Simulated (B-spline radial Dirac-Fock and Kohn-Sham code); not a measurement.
## Conversion-electron coefficients: Bk, 108 keV

Z = 97 (berkelium), transition energy 108 keV. Method: a Dirac-Hartree-Slater potential of the neutral atom with a Latter tail (no hole, which puts coefficients of high multipoles low close above an edge), finite nucleus with surface currents. Computed with a B-spline atomic structure program. The K shell is not open to conversion at this energy. Subshells that would emit electrons below 1 keV are left out.

| subshell | electron energy (keV) | E1 | E3 | M1 | M2 | M5 |
| --- | --- | --- | --- | --- | --- | --- |
| L1 | 82.74 | 0.0406 | 7.86 | 4.13 | 45.7 | 15000 |
| L2 | 83.63 | 0.0273 | 151 | 0.559 | 5.32 | 3030 |
| L3 | 88.56 | 0.0217 | 74.6 | 0.0189 | 11.6 | 136000 |
| M1 | 101.45 | 0.00960 | 2.87 | 1.00 | 12.5 | 7820 |
| M2 | 101.86 | 0.00635 | 46.8 | 0.152 | 1.63 | 1480 |
| M3 | 103.02 | 0.00541 | 23.1 | 0.00520 | 3.51 | 61300 |
| M4 | 103.65 | 0.000472 | 1.14 | 0.000385 | 0.0657 | 1730 |
| M5 | 103.87 | 0.000504 | 1.66 | 0.000204 | 0.00300 | 11400 |
| N1 | 106.25 | 0.00267 | 0.886 | 0.281 | 3.61 | 2620 |
| N2 | 106.44 | 0.00172 | 13.5 | 0.0426 | 0.470 | 479 |
| N3 | 106.75 | 0.00147 | 6.61 | 0.00145 | 0.998 | 19200 |
| N4 | 107.05 | 0.000144 | 0.367 | 0.000121 | 0.0213 | 604 |
| N5 | 107.10 | 0.000153 | 0.541 | 6.34e-05 | 0.000946 | 3930 |
| N6 | 107.49 | 2.20e-06 | 0.00117 | 9.49e-07 | 1.56e-05 | 14.5 |
| N7 | 107.50 | 2.62e-06 | 0.000541 | 8.37e-07 | 7.69e-06 | 24.2 |
| total |  | 0.120 | 338 | 6.30 | 87.1 | 273000 |

**Question.** For a pure M5 transition, what fraction of decays emits a photon?

**Answer.** 1/(1 + α) = 3.66e-06 with the total α = 273000; the total includes the outer subshells that are not listed.
